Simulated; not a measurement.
Results of a calculation; reference values are marked as such.
Isoelectronic series with 10 electrons, each ion in its NIST ground configuration. Level of theory: scalar-relativistic Kohn-Sham, BLYP, spin-polarised, spherical densities, finite nucleus; Fermi nuclear charge, rms radius of each element as measured or else 0.836 A^(1/3) + 0.57 fm (a radial shooting solver on a logarithmic mesh with Libxc functionals). Total energies (hartree) and orbital eigenvalues (eV) (* marks an orbital that is empty in some or all of the ions):

ion    configuration  E (hartree)        3d*        3p*        3s*         2p         2s         1s
Bi73+           [Ne]  -14292.7728  -8389.502  -8880.186  -9548.351  -20625.05  -22923.55  -97670.25
Pa81+           [Ne]  -17640.5160  -10336.67  -10988.96  -11979.71  -25453.12  -28890.24  -121235.4
Es89+           [Ne]  -21504.5224  -12498.37  -13360.50  -14826.67  -30875.90  -35993.49  -148773.9
Bh97+           [Ne]  -25983.8886  -14879.19  -16011.05  -18180.00  -36929.03  -44534.84  -181185.6

Time and hardware: 4 timed runs behind this took 0.09 s of wall time each, on one thread (processor not recorded).
